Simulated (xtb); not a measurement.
xtb input (GFN1-xTB):

```bash
xtb mol.xyz --gfn 1 --opt tight --chrg 0 --uhf 0
```
mol.xyz:
```
11

C     -2.04635261    -0.18638224    -0.14124366
C     -0.57560071    -0.19322420    -0.13765363
C      0.48569593     0.46242764     0.32437271
F      0.69718914     1.54240827     1.07669341
C      1.40487656    -0.51057577    -0.34712781
O      0.17723582    -1.17844071    -0.81859252
H     -2.41701465     0.65572592     0.44233359
H     -2.42951573    -0.10350903    -1.16126844
H     -2.43774476    -1.11176271     0.28842559
H      1.99418228    -0.14985129    -1.18984950
H      1.98578904    -1.17822429     0.28877263
```

End of the output:

```
   6 C    8 O           2     1.4246023     1.4449747     1.4042300
   6 C    9 F           1     1.3302121     1.3302121     1.3302121

optimized geometry written to: xtbopt.xyz

           -------------------------------------------------
          | TOTAL ENERGY              -20.936007223925 Eh   |
          | GRADIENT NORM               0.000312498610 Eh/α |
          | HOMO-LUMO GAP               4.831870863076 eV   |
           -------------------------------------------------

------------------------------------------------------------------------
------------------------------------------------------------------------
 total:
 SCF:
 ANC optimizer:
```
